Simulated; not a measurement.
Reactions of CH₃ClF₂Si (`C[Si](F)(F)Cl`).

Isolated molecules relaxed with PBE0-D4/def2-TZVP; ΔE leaves out vibrations. CCSD(T)/CBS adds triple-zeta CCSD(T) − MP2 to the extrapolated MP2 energy (def2 sets, frozen cores). This one scheme is used for every species, atoms too. Functionals use def2-TZVPP. B3LYP here is the variant with VWN-RPA as its local correlation; programs differ in this. Open shells (•) are unrestricted, without spin–orbit coupling. Spin–orbit coupling would lower the free atoms: a little for Cl. Elements past krypton have def2 core potentials. For I outer-core shells are correlated without core-valence functions, so the limit isn't a true one: a few kJ/mol of doubt a bond, and 10 to 20 or more in all where bonds break to atoms. One conformer a species, not always the lowest.

```
                                             reaction  B3LYP-D4 (kJ/mol)  r2SCAN-D4 (kJ/mol)  PBE0-D4 (kJ/mol)
         `C[Si](F)(F)Cl` + HI → `F[Si](F)(Cl)I` + CH₄                -60                 -61               -61
     `C[Si](F)(F)Cl` + `CCO` → `CCO[Si](C)(F)F` + HCl                -22                 -15               -12
                   `C[Si](F)(F)Cl` → `F[Si]F` + `CCl`                319                 354               339
                     `C[Si](F)(F)Cl` → F₂ + `C[Si]Cl`               1010                1039              1020
`C[Si](F)(F)Cl` + `N=C=O` → `C[Si](F)(Cl)N=C=O` + H–F                 50                  55                46
         `C[Si](F)(F)Cl` + H₂O → `C[Si](O)(F)F` + HCl                -17                 -15               -11
    `C[Si](F)(F)Cl` + `CCO` → `CCO[Si](C)(F)Cl` + H–F                 29                  35                30
        `C[Si](F)(F)Cl` + H₂S → `C[Si](F)(S)Cl` + H–F                 94                  94                82
                  `C[Si](F)(F)Cl` → `FC(F)([SiH3])Cl`                611                 618               607
                 `C[Si](F)(F)Cl` → Cl• + `C[Si](F)F`•                484                 495               495
```

(1) Give the CCSD(T)/CBS values in the same order. (An estimate is asked.)

Largest T1 diagnostic: 0.018, for `N=C=O`.

## Answers

(1) The program gave: -61, -19, 333, 1042, 47, -14, 28, 90, 635, 509 kJ/mol.

Wall-clock times of runs on species here (2 to 15 atoms): PBE0-D4/def2-TZVPP single point (21 runs), 0.15 to 7 s each on 2 to 4 threads, plus one NVIDIA H100 GPU for 3 of the runs; PBE0-D4/def2-TZVP vibrational analysis (18 runs), 0.8 s to 3.5 min each on 2 to 4 threads, plus one NVIDIA H100 GPU for one of the runs. They ran on various AMD EPYC, Arm Neoverse and Intel Xeon processors (where recorded). Some hosts and some GPUs were shared, so the times are rough. The program was a development build.
